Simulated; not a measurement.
`F[SiH2]O[SiH3]` + `NC(O)(F)[SiH2]O` → `O[SiH2][SiH2]O[SiH3]` + `NC(O)(F)F`  (formal exchange of groups at the Si–F bond)

Program: an electronic-structure code. Geometries: PBE0-D4/def2-TZVP. ΔE: electronic, gas phase. CCSD(T)/CBS is the MP2 limit (def2-TZVPP, def2-QZVPP) plus CCSD(T) − MP2 in def2-TZVPP, frozen cores. Functionals use def2-TZVPP. Each species was taken in one conformer, which may not be the lowest.

```
             level  ΔE (kJ/mol)
            PBE-D4        142.3
    MP2/def2-TZVPP        177.2
    MP2/def2-QZVPP        183.0
SCS-MP2/def2-QZVPP        181.7
```

Problem. What does CCSD(T)/CBS give? (Best estimate.)

Solution. The program gave: +171.7 kJ/mol. The listed levels differ from it by -29.4, 5.5, 11.3, 10.0 kJ/mol.

Largest T1 diagnostic among the species: 0.012.

CCSD(T)/CBS has its own doubt, a few kJ/mol and more with outer-core shells, so smaller differences from it don't rank the levels.

Wall times of runs on species here: CCSD(T)/def2-TZVPP single point (4 runs), 67 s to 7.6 min each. They ran on 2 to 4 threads of Arm Neoverse V1 or Intel Xeon at 2.5 GHz (where recorded). Some shared hosts; development build.
